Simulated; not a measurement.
The numbers below are computed, except where a source is named.
As, 33 electrons, occupied as [Ar] 3d10 4s2 4p3 (the NIST ground configuration).

Code: a radial shooting solver on a logarithmic mesh with Libxc functionals. Model: Dirac Kohn-Sham, PBEsol, spin-unpolarised, spherical densities, point nucleus; open shells fill j = l - 1/2 first.

Energy parts (hartree):
part                       energy
total                 -2259.33802
kinetic                2310.10343
electron-nucleus      -5455.71826
Hartree                 968.34805
exchange-correlation    -82.07124

Orbitals (lengths in bohr, moments of r in powers of bohr; <r^-3> diverges for s and p1/2; r(90%) holds 90 % of the orbital's charge):
| orbital | occ. | eigenvalue (hartree) | r(90%) | <1/r> | <r^-3> | small-component weight |
|---|---|---|---|---|---|---|
| 1s1/2 | 2 | -430.1953 | 0.0814 | 33.45 | - | 1.43e-02 |
| 2s1/2 | 2 | -54.56489 | 0.314 | 7.411 | - | 2.78e-03 |
| 2p1/2 | 2 | -48.76203 | 0.286 | 7.377 | - | 2.77e-03 |
| 2p3/2 | 4 | -47.42005 | 0.291 | 7.162 | 1063 | 2.71e-03 |
| 3s1/2 | 2 | -6.97151 | 0.894 | 2.393 | - | 6.48e-04 |
| 3p1/2 | 2 | -5.02293 | 0.937 | 2.270 | - | 5.98e-04 |
| 3p3/2 | 4 | -4.83828 | 0.953 | 2.218 | 147.5 | 5.82e-04 |
| 3d3/2 | 4 | -1.50434 | 1.13 | 1.916 | 17.28 | 4.55e-04 |
| 3d5/2 | 6 | -1.47756 | 1.14 | 1.902 | 16.76 | 4.51e-04 |
| 4s1/2 | 2 | -0.52994 | 2.92 | 0.6808 | - | 7.98e-05 |
| 4p1/2 | 2 | -0.19555 | 3.94 | 0.5233 | - | 4.81e-05 |
| 4p3/2 | 1 | -0.18548 | 4.02 | 0.5115 | 8.057 | 4.62e-05 |

The highest occupied level is 4p3/2 at -5.047 eV. The density falls to 0.001 e/bohr^3 at r = 4.38 bohr.

Run time: the calculation behind this took 0.09 s of wall time on one thread (processor not recorded).
